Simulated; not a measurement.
Question: These are the eigenvalues of the occupied orbitals of an atom or ion with whole-number occupations (eV). Calculated with a radial shooting solver on a logarithmic mesh with Libxc functionals: scalar-relativistic Kohn-Sham, BLYP, spin-unpolarised, spherical densities, finite nucleus; Fermi nuclear charge, rms radius of each element as measured or else 0.836 A^(1/3) + 0.57 fm.

orbital  eigenvalue
1s        -115930.5
2s        -21680.37
2p        -18027.07
3s        -5475.056
3p        -4460.232
3d        -3576.128
4s        -1395.721
4p        -1064.004
4d        -729.0277
4f        -373.9317
5s        -310.9501
5p        -208.3433
5d        -100.0949
6s         -48.9680
6p         -24.4080
7s          -4.9735
5f          -4.4853
6d          -3.2599
7p          -1.6407

Which element is it, and in what charge state? The configuration may be excited.

Answer: Z = 92, uranium, charge 0: U in [Rn] 5f3 6d1 7s1 7p1. The list shows which subshells hold electrons but not how many an open one holds; the 1s level, -4260.4 hartree, gives Z - s = 92.3 by -(Z - s)^2/2, which with screening and relativity narrows Z to a few neighbours, and the depths of the outer levels then fix element, charge and occupations together.

Time and hardware: the run behind this took 0.25 s of wall time on one thread (processor not recorded).
